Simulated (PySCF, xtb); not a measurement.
CH7AlO3Si, SMILES C[SiH2][O][Al]([OH])[OH].

GFN2-xTB run with xtb at its own geometry gives an orbital gap of 3.84 eV and a dipole moment of 1.43 D.

Coordinates come from a B3LYP-D3(BJ)/def2-SVP optimisation. The structure was generated by enumeration; whether it is a known compound was not checked. Other conformers were not sampled.

Task: What does PBE/def2-TZVP (PySCF) give? (Estimate from the structure and the level; the computed values follow.)

Result: gap 5.59 eV (levels -7.02 and -1.42 eV), dipole 1.60 D.
